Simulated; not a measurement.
Task: Ionisation of neutral dubnium, [Rn] 5f14 6d3 7s2, to [Rn] 5f14 6d2 7s2 as the strength of local exchange is varied. Calculated with a radial shooting solver on a logarithmic mesh with Libxc functionals: Dirac Kohn-Sham, Slater X-alpha exchange (alpha = 2/3 is LDA exchange), no correlation, spin-unpolarised, spherical densities, point nucleus; open shells are shared between the two j in proportion to 2j + 1.

alpha  E(Db) (hartree)  exchange (hartree)  IE (eV)  -e of the level emptied (eV)  <r> of it (bohr)
0.667      -39762.4367           -587.6756    5.776                 1.732 (6d5/2)             2.753
0.696      -39787.9965           -613.6454    6.043                 1.929 (6d5/2)             2.712
0.722      -39810.9271           -636.9582    6.286                 2.113 (6d5/2)             2.676
0.74       -39826.8103           -653.1141    6.457                 2.243 (6d5/2)             2.653
0.745      -39831.2235           -657.6043    6.505                 2.280 (6d5/2)             2.647
0.927      -39992.2161           -821.7466    8.365                 3.752 (6d5/2)             2.449
?          -39663.8867           -487.7045    4.805                 1.043 (6d5/2)             2.946

Which alpha was used in the last row?

Result: alpha = 0.555. NIST Atomic Spectra Database: 6.8 +/- 0.5 eV (theoretical). The Delta-SCF value meets it near alpha = 0.77. Spin polarisation and multiplet splitting are left out, so open shells lie too high by an amount that depends on their filling. Sharing an open shell by 2j + 1 raises it above the true ground level by a part of the spin-orbit splitting, which enters the differences from NIST.

Beside tabulated values, note that spin-unpolarised runs miss the spin-polarisation part of the exchange energy of open shells.

Time and hardware: 14 timed runs behind this took 0.29 to 0.32 s of wall time each (median 0.31 s), on one thread (processor not recorded).
